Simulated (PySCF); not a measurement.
Species: `Clc1cccc2nn[nH]c12`. The columns A, B, C and D hold Mulliken, IAO, Hirshfeld and ESP-fitted charges (e) of one PBE0/pcSseg-1 density (PySCF), in a shuffled order. Coordinates in Å (GFN2-xTB); the density's dipole moment is (1.24, 2.50, -0.03) D.

| atom | x | y | z | A | B | C | D |
| --- | --- | --- | --- | --- | --- | --- | --- |
| Cl1 | -0.921 | 2.874 | -0.143 | -0.028 | -0.070 | -0.027 | -0.018 |
| C2 | -0.120 | 1.339 | -0.054 | -0.039 | -0.220 | +0.001 | -0.268 |
| C3 | 1.251 | 1.234 | 0.014 | -0.157 | +0.031 | -0.054 | -0.102 |
| C4 | 1.881 | -0.017 | 0.087 | -0.157 | -0.076 | -0.047 | -0.077 |
| C5 | 1.175 | -1.196 | 0.096 | -0.150 | +0.006 | -0.040 | -0.510 |
| C6 | -0.216 | -1.105 | 0.026 | +0.056 | +0.028 | +0.015 | +0.607 |
| N7 | -1.197 | -2.051 | 0.013 | -0.181 | -0.281 | -0.129 | -0.404 |
| N8 | -2.322 | -1.484 | -0.060 | -0.058 | +0.006 | -0.054 | -0.177 |
| N9 | -2.175 | -0.154 | -0.099 | -0.150 | -0.348 | -0.023 | -0.045 |
| C10 | -0.855 | 0.160 | -0.048 | +0.037 | +0.415 | +0.016 | +0.168 |
| H11 | 1.851 | 2.130 | 0.011 | +0.172 | +0.101 | +0.056 | +0.170 |
| H12 | 2.959 | -0.040 | 0.139 | +0.164 | +0.104 | +0.057 | +0.153 |
| H13 | 1.659 | -2.156 | 0.155 | +0.176 | +0.103 | +0.065 | +0.236 |
| H14 | -2.968 | 0.464 | -0.158 | +0.316 | +0.202 | +0.163 | +0.269 |

**Question.** Which column most likely holds the ESP-fitted charges?

**Answer.** D. Σ q r misses the density's dipole by 0.09 D (D), 0.72 D (A), 1.53 D (C), 2.76 D (B). Charges fitted to the outside potential are the only set here that is tied to the molecule's multipoles.

**Question.** And the Hirshfeld charges?

**Answer.** C. The mean sizes are 0.053 e (C), 0.132 e (A), 0.142 e (B), 0.229 e (D), and Hirshfeld charges are commonly the smallest of these schemes.

As computed, A = IAO, B = Mulliken, C = Hirshfeld, D = ESP-fitted. Hydrogens on carbon: IAO +0.16 to +0.18, Mulliken +0.10 to +0.10, Hirshfeld +0.06 to +0.07, ESP-fitted +0.15 to +0.24 e.

The ESP scheme is a least-squares fit of atom-centred charges to the potential on four shells outside the van der Waals surface, with the total charge fixed. The Mulliken scheme gives each basis function's population to the atom it is centred on and halves the overlap population of two atoms between them.

Isolated species at its GFN2-xTB geometry, gas phase.

These values come from a run that also computed NMR shieldings. Time: 25 s of wall time; peak memory 0.85 GiB. Hardware: one thread, Arm Neoverse V2 (aarch64), shared host.
